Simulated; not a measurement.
The cerium ion Ce2+, configuration [Xe] 4f1.75 5f0.25 (fractional occupations, a model configuration).

All-electron calculation, scalar-relativistic Kohn-Sham, PBE, spin-polarised, spherical densities, finite nucleus; open shells are filled with parallel spins first (spin-orbit coupling, left out, can overturn this in heavy ions); Fermi nuclear charge, rms radius 4.8771 fm. Program: a radial shooting solver on a logarithmic mesh with Libxc functionals.

Energy parts (hartree):
| part | energy |
|---|---|
| total | -8859.3889 |
| kinetic | 9389.2006 |
| electron-nucleus | -21440.6287 |
| Hartree | 3401.1714 |
| exchange-correlation | -209.1323 |

Orbitals (lengths in bohr, moments of r in powers of bohr; <r^-3> diverges for s and p1/2; r(max) is where P^2 peaks; r(90%) holds 90 % of the orbital's charge):
orbital  occ.  eigenvalue (hartree)  r(90%)   r(max)      <r^4>   <r^-3>
1s down     1             -1480.108  0.0443  0.01574  1.776e-06        -
1s up       1             -1480.108  0.0443  0.01574  1.776e-06        -
2s down     1             -237.2615   0.163  0.08907  0.0002930        -
2s up       1             -237.2615   0.163  0.08907  0.0002930        -
2p down     3             -212.5402   0.150  0.07168  0.0002145     7972
2p up       3             -212.5401   0.150  0.07168  0.0002145     7972
3s up       1             -51.32061   0.409   0.2546    0.01191        -
3s down     1             -51.30606   0.409   0.2546    0.01190        -
3p up       3             -43.45663   0.414   0.2492    0.01245     1596
3p down     3             -43.44214   0.414   0.2492    0.01243     1597
3d up       5             -32.28367   0.396   0.2052    0.01034    218.7
3d down     5             -32.27241   0.396   0.2052    0.01032    218.9
4s up       1             -10.65385   0.917   0.5935     0.3078        -
4s down     1             -10.61014   0.917   0.5934     0.3074        -
4p up       3              -8.09248   0.984   0.6198     0.4056    341.6
4p down     3              -8.04802   0.984   0.6196     0.4051    341.8
4d up       5              -4.40764    1.13   0.6538     0.6908    38.25
4d down     5              -4.36220    1.13   0.6535     0.6915    38.28
5s up       1              -1.92915    2.20    1.383      10.14        -
5s down     1              -1.89760    2.21    1.387      10.34        -
5p up       3              -1.30134    2.57    1.561      19.01    48.61
5p down     3              -1.27619    2.59    1.568      19.44    47.60
4f up    1.75              -0.58367    2.04   0.7220      9.354    3.916
4f down     0              -0.54348    2.10   0.7222      10.39    3.847
5f up    0.25              -0.18830    9.87    6.151       3915  0.09864

The highest occupied level is 5f up at -5.124 eV. The configuration is held as typed, so some empty levels lie below it. The electron density at the nucleus is 3.977e+05 e/bohr^3 (large components only). Spin moment in Bohr magnetons: 2. The spin density at the nucleus is -0.038 e/bohr^3 (1s 0.005, 2s -0.073, 3s -2.027, 4s -0.505, 5s 2.562). The density falls to 0.001 e/bohr^3 at r = 3.66 bohr. Summed over all electrons, <r^2> = 54.72 bohr^2, which gives a Langevin (diamagnetic) susceptibility term of -43.3 x 10^-6 cm^3/mol.

Run on one thread of a shared host, so times are rough (Arm Neoverse N1): 0.38 s of CPU time, 0.39 s wall, 19 iterations on 2254 mesh points.
